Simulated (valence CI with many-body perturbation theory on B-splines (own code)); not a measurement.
# Forbidden lines of Rn64+

Computed by valence CI with perturbative core correlation (CI+MBPT): four valence electrons over a frozen Dirac-Fock core [Ar], a basis of 9 s, 9 p, 10 d, 8 f, 5 g, 3 h, 1 i functions for each j, with the one-electron correlation potential Σ1, the two-electron term Σ2, the three-electron term Σ3, Breit, model QED; selected CI, second order for the rest (own B-spline code, finite nucleus).

No measured spectrum was set against this ion. As an estimate, large intervals hold to a few tenths of a per cent, small ones and those within an open d or f shell to about a per cent. The list stops below the first excitations out of the core. Only levels of the ground parity were solved; by the run's estimate the other parity begins above the list, which can be wrong where configurations are misplaced.

Lines 1 to 14 of 14 in falling wavelength, among levels below 295.57 eV, chosen from the decays that carry over 1 % of a level's rate. Wavelengths and rates use the calculated energies. Electric multipoles are in the length gauge, E1 and E2 with the static RPA response of the core. Weak lines are less certain than strong ones. Lines between different terms over intervals too small for the method are left out, as are lines whose strength nearly cancels. The highest levels of a list are the least certain. Branching is blank where the lifetime is uncertain.

Levels are named by their leading jj configuration (3d3/2^4 stands for four electrons in 3d with j = 3/2), which in mixed levels can hold well under half, so a name can repeat and another be missing.

| λ vac (Å) | Upper | Lower | Type | A (s⁻¹) | Branch % |
| --- | --- | --- | --- | --- | --- |
| 3395 | (3d3/2^3 3d5/2) J=3 | (3d3/2^3 3d5/2) J=2 | M1 | 2.37e+02 |  |
| 1329 | (3d3/2^3 3d5/2) J=3 | (3d3/2^3 3d5/2) J=4 | M1 | 2.94e+03 |  |
| 646.9 | (3d3/2^3 3d5/2) J=2 | (3d3/2^3 3d5/2) J=1 | M1 | 3.95e+04 | 78.3 |
| 99.52 | (3d3/2^2 3d5/2^2) J=2 | (3d3/2^3 3d5/2) J=3 | M1 | 8.89e+05 | 1.7 |
| 96.85 | (3d3/2^2 3d5/2^2) J=4 | (3d3/2^3 3d5/2) J=3 | M1 | 3.29e+06 | 10.3 |
| 96.68 | (3d3/2^2 3d5/2^2) J=2 | (3d3/2^3 3d5/2) J=2 | M1 | 8.69e+06 | 16.8 |
| 94.71 | (3d3/2^2 3d5/2^2) J=3 | (3d3/2^3 3d5/2) J=3 | M1 | 1.81e+07 | 58.2 |
| 92.14 | (3d3/2^2 3d5/2^2) J=3 | (3d3/2^3 3d5/2) J=2 | M1 | 1.28e+07 | 41.0 |
| 90.27 | (3d3/2^2 3d5/2^2) J=4 | (3d3/2^3 3d5/2) J=4 | M1 | 2.85e+07 | 89.6 |
| 90.11 | (3d3/2^3 3d5/2) J=1 | (3d3/2^4) J=0 | M1 | 3.15e+07 | 100.0 |
| 86.48 | (3d3/2^2 3d5/2^2) J=5 | (3d3/2^3 3d5/2) J=4 | M1 | 1.48e+07 | 100.0 |
| 84.11 | (3d3/2^2 3d5/2^2) J=2 | (3d3/2^3 3d5/2) J=1 | M1 | 4.21e+07 | 81.5 |
| 83.75 | (3d3/2^2 3d5/2^2) J=0 | (3d3/2^3 3d5/2) J=1 | M1 | 6.83e+07 | 100.0 |
| 79.09 | (3d3/2^3 3d5/2) J=2 | (3d3/2^4) J=0 | E2 | 1.10e+04 | 21.7 |

Timing: the calculation behind this took 88 s of wall time on one thread of Arm Neoverse V1. The host was shared with other jobs.
